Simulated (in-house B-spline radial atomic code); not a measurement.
Inner levels of copernicium as electrons are removed. A shift is the extra binding of the orbital against the neutral atom ([Rn] 5f14 6d10 7s2). The density at the nucleus is averaged over the nuclear charge. Computed with a B-spline radial code for spherical atoms: Dirac-Hartree-Fock, average of the configuration, finite nuclei.

For ions that NIST doesn't list, the configuration is carried over from the isoelectronic series.

| ion | configuration | shift of 3s1/2 (eV) | shift of 2s1/2 (eV) | shift of 4f7/2 (eV) | radius of 3s1/2 (bohr) | radius of 2s1/2 (bohr) | radius of 4f7/2 (bohr) | Σ<r²> (bohr²) | change of density at nucleus (bohr⁻³) |
| --- | --- | --- | --- | --- | --- | --- | --- | --- | --- |
| Cn37+ | [Xe] 4f14 5d7 | 1204.97 | 1214.27 | 1160.34 | 0.10665 | 0.040266 | 0.25046 | 6.8388 | -11129.7 |
| Cn38+ | [Xe] 4f14 5d6 | 1260.86 | 1272.72 | 1212.22 | 0.10664 | 0.040265 | 0.25007 | 6.4793 | -9097.7 |
| Cn39+ | [Xe] 4f14 5d5 | 1317.4 | 1331.93 | 1264.64 | 0.10663 | 0.040264 | 0.24967 | 6.1275 | -7022 |
| Cn40+ | [Xe] 4f14 5d4 | 1374.61 | 1391.88 | 1317.58 | 0.10661 | 0.040264 | 0.24926 | 5.7833 | -4896.4 |
| Cn41+ | [Xe] 4f14 5d3 | 1432.47 | 1452.58 | 1371.06 | 0.1066 | 0.040263 | 0.24885 | 5.4465 | -2725.2 |
| Cn42+ | [Xe] 4f14 5d2 | 1490.98 | 1514.03 | 1425.05 | 0.10659 | 0.040262 | 0.24843 | 5.1167 | -508.3 |
| Cn43+ | [Xe] 4f14 5d1 | 1550.15 | 1576.23 | 1479.57 | 0.10657 | 0.040261 | 0.24801 | 4.7938 | 1756.3 |
| Cn44+ | [Xe] 4f14 | 1609.97 | 1639.17 | 1534.61 | 0.10656 | 0.04026 | 0.24758 | 4.4775 | 4068.4 |
| Cn45+ | [Kr] 4d10 4f14 5s2 5p5 | 1673.46 | 1706.97 | 1593.24 | 0.10655 | 0.040258 | 0.24708 | 4.2056 | 2709.4 |
| Cn46+ | [Kr] 4d10 4f14 5s2 5p4 | 1737.51 | 1775.44 | 1652.32 | 0.10653 | 0.040256 | 0.24659 | 3.9382 | 1305.8 |
| Cn47+ | [Kr] 4d10 4f14 5s2 5p3 | 1802.12 | 1844.56 | 1711.85 | 0.10652 | 0.040254 | 0.24609 | 3.6753 | -143.3 |
| Cn48+ | [Kr] 4d10 4f14 5s2 5p2 | 1867.27 | 1914.35 | 1771.81 | 0.1065 | 0.040252 | 0.24559 | 3.4168 | -1637 |
| Cn49+ | [Kr] 4d10 4f14 5s2 5p1 | 1932.98 | 1984.79 | 1832.22 | 0.10649 | 0.04025 | 0.24508 | 3.1625 | -3180.5 |

Cost: 14 timed runs behind this took 0.66 to 2.6 s of wall time each (median 1 s), on one thread (processor not recorded).
